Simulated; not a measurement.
Basis sets compared for NbSe(OEt)3 (C6H15NbO3Se). Charge 0, multiplicity 1. Geometry r2SCAN-D4/def2-SVP. The program on 4 threads of Arm Neoverse V2 on a shared host; times are rough, and most runs start from earlier orbitals.

| atom | x (Å) | y (Å) | z (Å) |
| --- | --- | --- | --- |
| Nb1 | -0.061 | -0.032 | -0.076 |
| Se2 | 1.208 | 0.539 | 1.770 |
| O3 | 1.046 | -0.859 | -1.347 |
| C4 | 2.329 | -1.343 | -1.689 |
| C5 | 2.743 | -2.494 | -0.795 |
| H6 | 2.292 | -1.659 | -2.747 |
| H7 | 3.054 | -0.511 | -1.615 |
| H8 | 3.740 | -2.863 | -1.081 |
| H9 | 2.782 | -2.166 | 0.256 |
| H10 | 2.027 | -3.327 | -0.877 |
| O11 | -0.815 | 1.529 | -0.797 |
| C12 | -0.911 | 2.939 | -0.751 |
| C13 | 0.406 | 3.593 | -1.115 |
| H14 | -1.709 | 3.240 | -1.454 |
| H15 | -1.229 | 3.241 | 0.264 |
| H16 | 0.311 | 4.690 | -1.085 |
| H17 | 1.191 | 3.293 | -0.403 |
| H18 | 0.720 | 3.300 | -2.129 |
| O19 | -1.419 | -1.213 | 0.461 |
| C20 | -2.065 | -1.889 | 1.520 |
| C21 | -2.752 | -0.917 | 2.458 |
| H22 | -2.795 | -2.587 | 1.072 |
| H23 | -1.317 | -2.494 | 2.066 |
| H24 | -3.259 | -1.460 | 3.271 |
| H25 | -2.015 | -0.231 | 2.905 |
| H26 | -3.504 | -0.321 | 1.917 |

In the def2 sets Nb takes a core potential; there is no spin–orbit coupling.

Binding counts from free atoms (Nb sextet, Se triplet, O triplet, C triplet, H doublet) in the same basis, without a counterpoise term.

```
           level  functions  energy (Eh)  HOMO (eV)  LUMO (eV)  binding per atom (eV)  wall time
 PBE-D4/def2-SVP        264   -2920.5815      -5.60      -1.93                   4.39      6.5 s
PBE0-D4/def2-SVP        264   -2920.6482      -6.71      -1.26                   4.28       13 s
```

(1) Estimate the rows for PBE-D4/def2-TZVP, PBE0-D4/def2-TZVP (with forces).

Results:

(1) 
| level | functions | energy (Eh) | HOMO (eV) | LUMO (eV) | binding per atom (eV) | wall time |
| --- | --- | --- | --- | --- | --- | --- |
| PBE-D4/def2-TZVP | 457 | -2921.4075 | -5.69 | -2.08 | 4.34 | 13 s |
| PBE0-D4/def2-TZVP (with forces) | 457 | -2921.4674 | -6.76 | -1.37 | 4.23 | 45 s |
